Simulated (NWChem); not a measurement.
C₂H₄O₂Si; SMILES [SiH2]1OC=CO1

```xyz
9

C      0.0000    -0.6681     1.2804
C      0.0000     0.6681     1.2804
O      0.0000     1.2623     0.0201
Si     0.0000     0.0000    -1.1036
O      0.0000    -1.2623     0.0201
H      0.0000    -1.3429     2.1247
H      0.0000     1.3429     2.1247
H     -1.2153     0.0000    -1.9546
H      1.2153     0.0000    -1.9546
```
Atoms are numbered in this order, from 1.

All runs: NWChem. Pople sets run with spherical d functions. Coordinates come from a B3LYP/6-31G* (spherical d) optimisation. GIAO values for the isolated, static molecule; σ is the absolute isotropic shielding, δ = σ(reference) − σ with the isolated reference molecule computed at the same levels (13C: tetramethylsilane, 1H: tetramethylsilane, 17O: water, 29Si: tetramethylsilane).

```csv
level,δ C1 (ppm),δ O3 (ppm),δ Si4 (ppm),δ H6 (ppm),δ H8 (ppm)
PBE/pcSseg-1,137.9,113.6,5.3,6.66,5.96
"LDA (Slater exchange, VWN5)/pcSseg-1",143.3,122.7,16.5,6.72,6.21
Hartree-Fock/6-31G*,129.5,40.2,0.3,6.59,5.41
```
